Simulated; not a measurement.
A set of 12 reactions (redistribution), with CCSD(T)/CBS values in kJ/mol:

| reaction | ΔE |
| --- | --- |
| `OB(F)[SiH2]S` + `C=C(F)N[SiH3]` → `C=C(F)B(O)F` + `[SiH3]N[SiH2]S` | -130.5 |
| `NB[SiH2]O` + `FC([SiH3])O[SiH3]` → `O[SiH2]BO[SiH3]` + `NC(F)[SiH3]` | -11.4 |
| `OB(F)[SiH2]S` + `[SiH3][AlH][Cl]` → `FB[SiH2]S` + `O[SiH2][AlH][Cl]` | 84.1 |
| `C[N](C)[Ge][Cl]` + `[CH3][Mo](=[O])(=[O])[OH]` → `C[N](C)[Ge][OH]` + `[CH3][Mo](=[O])(=[O])[Cl]` | 21.1 |
| `C[Se][Ti]([OH])([F])[F]` + `FB(F)Cl` → `[OH][Ti]([F])([F])[F]` + `C[Se]B(F)Cl` | 12.0 |
| `[SH][Ga]([Cl])[Cl]` + `CC(C)[NH][GaH][F]` → `CC(C)[NH][Ga]([Cl])[Cl]` + `[F][GaH][SH]` | -3.6 |
| `N[Si](O)(Cl)[SbH2]` + `OB(O)Cl` → `N[Si](O)(Cl)Cl` + `O[B](O)[SbH2]` | 22.7 |
| `[Cl][SnH2][GeH3]` + `O=C[SeH]` → `[Cl][SnH2][SeH]` + `O=[CH][GeH3]` | -9.9 |
| `C=NBI` + `CC[SiH2][SeH]` → `C=NB[SeH]` + `CC[SiH2]I` | -18.8 |
| `C[O][In]([SH])[SH]` + `CCB(F)F` → `C[O][In]([F])[SH]` + `CCB(F)S` | 118.1 |
| `C#[C][Sn]([F])([F])[F]` + `C[O][InH][Cl]` → `C[O][Sn]([F])([F])[F]` + `C#[C][InH][Cl]` | 5.0 |
| `[CH3][InH][CH2]F` + `CC[SiH](Cl)O[SiH3]` → `F[CH2][InH][SiH3]` + `CC[SiH](Cl)OC` | 154.7 |

Isolated molecules relaxed with PBE0-D4/def2-TZVP; ΔE leaves out vibrations. CBS: MP2 limit from def2 TZ/QZ plus the TZ coupled-cluster correction, frozen cores. This one scheme is used for every species. DFT in def2-TZVPP. B3LYP here is the variant with VWN-RPA as its local correlation; programs differ in this. Elements past krypton have def2 core potentials. For Ga, Ge, I, In, Mo, Sb, Se, Sn, Ti outer-core shells are correlated without core-valence functions, which leaves a few kJ/mol of doubt a bond. Scalar relativity is left out up to krypton. Each species was taken in one conformer, which may not be the lowest.

**Question.** Give the mean, mean absolute and largest difference (level minus CCSD(T)/CBS, kJ/mol) for: PBE0-D4, B3LYP-D4, B2PLYP, PBE, r2SCAN, B3LYP, HF/def2-TZVPP, MP2/def2-TZVPP, CCSD/def2-TZVPP, MP2/def2-QZVPP, SCS-MP2/def2-QZVPP, HF/CBS(def2), MP2/CBS(def2), CCSD/CBS(def2). (Best estimate.)

**Answer.** The program gave:
| level | mean | mean absolute | largest |
| --- | --- | --- | --- |
| PBE0-D4 | 2.0 | 7.2 | -21.6 |
| B3LYP-D4 | 1.8 | 4.1 | 9.9 |
| B2PLYP | 0.6 | 2.0 | 7.2 |
| PBE | 1.2 | 10.6 | -32.2 |
| r2SCAN | 1.8 | 6.1 | 15.3 |
| B3LYP | 0.7 | 4.6 | -13.5 |
| HF/def2-TZVPP | -1.9 | 6.2 | 15.2 |
| MP2/def2-TZVPP | 0.4 | 3.7 | -16.0 |
| CCSD/def2-TZVPP | 0.1 | 2.3 | 6.8 |
| MP2/def2-QZVPP | -0.3 | 3.5 | -15.9 |
| SCS-MP2/def2-QZVPP | -1.6 | 3.2 | -12.4 |
| HF/CBS(def2) | -2.6 | 6.7 | -13.8 |
| MP2/CBS(def2) | -0.4 | 3.6 | -14.9 |
| CCSD/CBS(def2) | -0.7 | 1.7 | -4.5 |

The largest T1 diagnostic in the set is 0.025, for `[CH3][Mo](=[O])(=[O])[OH]` (customary mark 0.02).

CCSD(T)/CBS is a level of theory with its own doubt, and the functionals carry their triple-zeta basis error, so these figures describe this set and don't rank the functionals.

Wall-clock times of runs on species here (4 to 15 atoms): PBE0-D4/def2-TZVPP single point (47 runs), 1.2 to 38 s each on 2 to 4 threads, plus one NVIDIA H100 GPU for 5 of the runs; B3LYP-D4/def2-TZVPP single point (47 runs), 1.7 to 20 s each on 2 to 4 threads, plus one NVIDIA H100 GPU for 5 of the runs; CCSD(T)/def2-QZVPP single point (3 runs), 8.5 to 26 s each on one NVIDIA H100 GPU, with 2 threads; PBE0-D4/def2-TZVP relaxation (47 runs), 7.5 s to 3.5 min each on 2 to 4 threads, plus one NVIDIA H100 GPU for 6 of the runs; CCSD(T)/def2-TZVPP single point (47 runs), 3.9 s to 6.4 min each on 2 to 4 threads, plus one NVIDIA H100 GPU for 8 of the runs; PBE0-D4/def2-TZVP vibrational analysis (33 runs), 17 s to 8.3 min each on 2 to 4 threads, plus one NVIDIA H100 GPU for 2 of the runs. They ran on various AMD EPYC, Arm Neoverse and Intel Xeon processors (where recorded). Some hosts and some GPUs were shared, and the program was a development build.
